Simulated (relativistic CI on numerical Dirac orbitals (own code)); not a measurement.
## Line list: Forbidden lines, Hs L

These numbers are calculated, not measured: Dirac-Coulomb-Breit CI, separate exchange-only KLI orbitals for each configuration, model QED (radiative potential, 1s self-energy scaled to tabulated hydrogen-like ionisation energies), unscaled Slater integrals (own radial code, finite nucleus).

Configurations in the expansion (outside the closed core [Ar] 3d10): 4s2.4p6.4d10.4f13, 4s2.4p6.4d9.4f14, 4s2.4p6.4d10.4f12.5s, 4s2.4p6.4d10.4f11.5s2, 4s2.4p6.4d10.4f12.5p, 4s2.4p5.4d10.4f14, 4s2.4p6.4d10.4f11.5s.5p, 4s2.4p6.4d9.4f13.5s, 4s2.4p6.4d10.4f12.5d, 4s2.4p6.4d9.4f12.5s2, 4s2.4p6.4d10.4f11.5p2, 4s2.4p6.4d10.4f11.5s.5d, 4s2.4p6.4d8.4f14.5s, 4s.4p6.4d10.4f14, 4s2.4p6.4d10.4f12.5f, 4s2.4p6.4d9.4f13.5p, 4s2.4p6.4d9.4f12.5s.5p, 4s2.4p6.4d10.4f11.5p.5d, 4s2.4p6.4d8.4f14.5p, 4s2.4p6.4d10.4f12.6s, 4s2.4p6.4d10.4f12.5g, 4s2.4p6.4d8.4f13.5s2, 4s2.4p6.4d9.4f12.5p2, 4s2.4p6.4d10.4f11.5d2, 4s2.4p6.4d9.4f13.5d, 4s2.4p6.4d10.4f12.6p, 4s2.4p5.4d10.4f12.5s2, 4s2.4p6.4d8.4f14.5d, 4s2.4p5.4d10.4f13.5s, 4s2.4p5.4d9.4f14.5s, 4s2.4p6.4d10.4f12.6d, 4s2.4p6.4d10.4f12.7s, 4s2.4p6.4d9.4f13.6s, 4p6.4d10.4f14.5s. Levels of other configurations are missing.

```tsv
λ vac (Å)	Lower	Upper	Type	A (s⁻¹)	log gf
23.838	4s2.4p6.4d10.4f12.5s 4H_9/2 [11]	4s2.4p6.4d10.4f11.5s.5p 6K_11/2 [303]	E2	3.46e+07	-4.45
37.169	4s2.4p6.4d10.4f12.5p 2I°_13/2 [28]	4s2.4p6.4d10.4f11.5s2 2L°_17/2 [115]	E2	3.48e+04	-6.89
277.96	4s2.4p6.4d10.4f12.5s 4F_3/2 [17]	4s2.4p6.4d10.4f12.5s 2S_1/2 [26]	M1	3.23e+04	-6.13
290.29	4s2.4p6.4d10.4f12.5s 4H_13/2 [3]	4s2.4p6.4d10.4f12.5s 2I_11/2 [19]	M1	3.11e+03	-6.33
291.44	4s2.4p6.4d10.4f12.5s 4H_13/2 [3]	4s2.4p6.4d10.4f12.5s 2I_13/2 [18]	M1	8.07e+04	-4.84
305.30	4s2.4p6.4d10.4f12.5s 2H_11/2 [4]	4s2.4p6.4d10.4f12.5s 2I_11/2 [19]	M1	7.55e+04	-4.90
305.70	4s2.4p6.4d10.4f12.5s 4P_3/2 [20]	4s2.4p6.4d10.4f12.5s 2S_1/2 [26]	M1	4.96e+05	-4.86
317.11	4s2.4p6.4d10.4f12.5s 2P_1/2 [21]	4s2.4p6.4d10.4f12.5s 2S_1/2 [26]	M1	2.54e+05	-5.12
345.22	4s2.4p6.4d10.4f12.5s 2D_3/2 [8]	4s2.4p6.4d10.4f12.5s 2P_1/2 [21]	M1	1.46e+05	-5.28
352.25	4s2.4p6.4d10.4f12.5s 4F_5/2 [14]	4s2.4p6.4d10.4f12.5s 2D_3/2 [24]	M1	3.66e+05	-4.56
355.29	4s2.4p6.4d10.4f12.5s 2D_5/2 [7]	4s2.4p6.4d10.4f12.5s 4P_3/2 [20]	M1	1.50e+05	-4.95
376.27	4s2.4p6.4d10.4f12.5s 4H_11/2 [10]	4s2.4p6.4d10.4f12.5s 2H_9/2 [23]	M1	3.98e+05	-4.07
381.70	4s2.4p6.4d10.4f11.5s2 4I°_13/2 [104]	4s2.4p6.4d10.4f11.5s2 4I°_11/2 [121]	M1	6.37e+05	-3.78
392.75	4s2.4p6.4d10.4f12.5s 4H_9/2 [11]	4s2.4p6.4d10.4f12.5s 4H_7/2 [22]	M1	3.71e+05	-4.16
393.88	4s2.4p6.4d10.4f12.5s 2H_11/2 [4]	4s2.4p6.4d10.4f12.5s 2G_9/2 [13]	M1	3.35e+04	-5.11
396.45	4s2.4p6.4d10.4f12.5s 4F_9/2 [5]	4s2.4p6.4d10.4f12.5s 2G_9/2 [13]	M1	1.39e+05	-4.48
401.64	4s2.4p6.4d10.4f13 2F°_7/2 [1]	4s2.4p6.4d10.4f13 2F°_5/2 [2]	M1	2.36e+05	-4.47
401.99	4s2.4p6.4d10.4f12.5s 4H_13/2 [3]	4s2.4p6.4d10.4f12.5s 4H_11/2 [10]	M1	3.46e+05	-4.00
403.56	4s2.4p6.4d10.4f12.5s 2F_7/2 [6]	4s2.4p6.4d10.4f12.5s 4F_5/2 [14]	M1	2.38e+05	-4.46
407.75	4s2.4p6.4d10.4f12.5s 2D_3/2 [8]	4s2.4p6.4d10.4f12.5s 4F_3/2 [17]	M1	1.93e+05	-4.72
408.23	4s2.4p6.4d10.4f12.5s 2D_5/2 [7]	4s2.4p6.4d10.4f12.5s 4P_5/2 [16]	M1	1.90e+05	-4.55
410.32	4s2.4p6.4d10.4f12.5s 2G_9/2 [13]	4s2.4p6.4d10.4f12.5s 2H_9/2 [23]	M1	9.87e+04	-4.60
420.57	4s2.4p6.4d10.4f11.5s2 4I°_15/2 [90]	4s2.4p6.4d10.4f11.5s2 4I°_13/2 [104]	M1	4.12e+05	-3.82
431.09	4s2.4p6.4d10.4f12.5s 2H_11/2 [4]	4s2.4p6.4d10.4f12.5s 4H_9/2 [11]	M1	3.01e+05	-4.08
434.16	4s2.4p6.4d10.4f12.5s 4F_9/2 [5]	4s2.4p6.4d10.4f12.5s 4H_9/2 [11]	M1	9.45e+03	-5.57
434.44	4s2.4p6.4d10.4f12.5s 4F_9/2 [5]	4s2.4p6.4d10.4f12.5s 4H_11/2 [10]	M1	1.16e+04	-5.40
439.00	4s2.4p6.4d10.4f12.5s 4F_3/2 [17]	4s2.4p6.4d10.4f12.5s 2D_3/2 [24]	M1	1.37e+05	-4.80
455.70	4s2.4p6.4d10.4f12.5s 2F_7/2 [6]	4s2.4p6.4d10.4f12.5s 4H_9/2 [11]	M1	1.32e+04	-5.39
526.17	4s2.4p6.4d10.4f12.5s 2S_1/2 [9]	4s2.4p6.4d10.4f12.5s 2P_1/2 [21]	M1	6.27e+04	-5.28
560.93	4s2.4p6.4d10.4f12.5s 2S_1/2 [9]	4s2.4p6.4d10.4f12.5s 4P_3/2 [20]	M1	5.57e+04	-4.98
```

Terms are leading LS components. Brackets give the number of a level in order of energy, since labels repeat. The list gives strong lines, with weight on those to low levels, among the lowest 400 of 9997 levels, so that lines to higher ones, which can be the strongest, are missing. Levels whose partners in the same complex of configurations lie outside the list can be far off, and so can their lines. Rates are taken at the computed energies, electric ones in the length gauge.

At this charge energies of transitions that change n are usually good to better than 1 %, and those within a shell (Δn = 0) to a few per cent.

LS names give the leading component of a level, which can be under half, so a name can repeat, a term be missing and a line seem to break the LS rules.

Run time: the calculation behind this needed 19 s of wall time on one thread (processor not recorded).
